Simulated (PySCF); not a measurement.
diisopropyl selenide (C₆H₁₄Se), SMILES CC([Se]C(C)C)C. Atoms are numbered in the order given.

```xyz
21

C      1.7959     1.3333     0.8232
C      1.5081    -0.1513     0.6343
C      2.7160    -0.9120     0.0938
Se    -0.0112    -0.4872    -0.6092
C     -1.4761     0.3552     0.4535
C     -1.8037     1.7577    -0.0519
C     -2.6971    -0.5619     0.4438
H      2.0534     1.8080    -0.1368
H      2.6459     1.4705     1.5150
H      0.9354     1.8705     1.2479
H      1.1986    -0.5959     1.5938
H      2.5072    -1.9877    -0.0075
H      3.5755    -0.7915     0.7744
H      3.0167    -0.5264    -0.8942
H     -1.0720     0.4104     1.4769
H     -0.9239     2.4162    -0.0328
H     -2.1705     1.7229    -1.0902
H     -2.5926     2.2168     0.5701
H     -2.4637    -1.5508     0.8640
H     -3.0733    -0.7108    -0.5820
H     -3.5161    -0.1150     1.0335
```

The structure is a stationary point at B3LYP-D3(BJ)/def2-SVP. The values are those of a single conformer.

Level of theory: ωB97X/def2-SVP in PySCF.

Atomic charges (e):

| atom | meta-Löwdin | IAO |
|---|---|---|
| C1 | -0.28 | -0.38 |
| C2 | -0.10 | -0.17 |
| C3 | -0.28 | -0.39 |
| Se4 | 0.00 | 0.07 |
| C5 | -0.10 | -0.17 |
| C6 | -0.28 | -0.38 |
| C7 | -0.28 | -0.38 |
| H8 | 0.10 | 0.13 |
| H9 | 0.09 | 0.13 |
| H10 | 0.09 | 0.12 |
| H11 | 0.09 | 0.13 |
| H12 | 0.10 | 0.14 |
| H13 | 0.10 | 0.13 |
| H14 | 0.09 | 0.13 |
| H15 | 0.09 | 0.12 |
| H16 | 0.10 | 0.13 |
| H17 | 0.09 | 0.13 |
| H18 | 0.09 | 0.12 |
| H19 | 0.10 | 0.14 |
| H20 | 0.09 | 0.13 |
| H21 | 0.09 | 0.13 |

Computed Mayer and Wiberg (Löwdin basis) orders of the bonds:
```csv
bond,Mayer,Wiberg
C1–C2,1.02,1.06
C2–C3,1.04,1.06
C2–Se4,1.00,1.07
Se4–C5,0.98,1.05
C5–C6,1.02,1.06
C5–C7,1.04,1.06
C1–H8,0.97,0.96
C1–H9,0.96,0.95
C1–H10,0.97,0.96
C2–H11,0.94,0.94
C3–H12,0.97,0.96
C3–H13,0.97,0.95
C3–H14,0.97,0.96
C5–H15,0.94,0.93
C6–H16,0.97,0.96
C6–H17,0.97,0.96
C6–H18,0.97,0.95
C7–H19,0.97,0.96
C7–H20,0.97,0.96
C7–H21,0.97,0.95
```
